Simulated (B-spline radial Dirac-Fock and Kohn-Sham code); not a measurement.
**The Og atom: differential elastic cross section for electrons at 200 eV**

The computed values come from a radial B-spline solver: relativistic (Dirac) partial waves in the static field of the Dirac-Fock atom with Furness-McCarthy exchange, without polarisation or absorption potentials. Below a few hundred eV the neglected polarisation potential matters, most of all at small angles.

| θ (°) | dσ/dΩ (Å²/sr) | Sherman function |
| --- | --- | --- |
| 0 | 51.9 | 0.000 |
| 1 | 51.5 | 0.001 |
| 2 | 50.3 | 0.002 |
| 3 | 48.4 | 0.003 |
| 5 | 43.0 | 0.005 |
| 7 | 36.3 | 0.007 |
| 10 | 25.8 | 0.013 |
| 15 | 12.4 | 0.032 |
| 20 | 5.27 | 0.067 |
| 25 | 2.12 | 0.116 |
| 30 | 0.908 | 0.127 |
| 40 | 0.366 | -0.215 |
| 50 | 0.178 | -0.583 |
| 60 | 0.0958 | -0.392 |
| 70 | 0.0900 | 0.092 |
| 80 | 0.0495 | -0.008 |
| 90 | 0.0519 | -0.567 |
| 100 | 0.0782 | -0.500 |
| 110 | 0.0308 | -0.672 |
| 120 | 0.0116 | 0.824 |
| 130 | 0.0970 | 0.317 |
| 140 | 0.107 | 0.272 |
| 150 | 0.00721 | 0.831 |
| 160 | 0.127 | -0.151 |
| 170 | 0.561 | -0.039 |
| 180 | 0.825 | 0.000 |

The total elastic cross section is 9.46 Å², the first transport cross section 1.34 Å² and the second, weighted with (3/2) sin²θ, 1.74 Å². The mean deflection is ⟨1 − cos θ⟩ = 0.142, and 5.2 % of the collisions scatter beyond 90°.

On this grid of angles the cross section has minima near 80°, 120°, 150°, from interference among the few low partial waves with large phase shifts.

Phase shifts modulo π (rad) for κ = −1 to −5: 1.027, 1.237, -1.499, -1.523, 0.893.
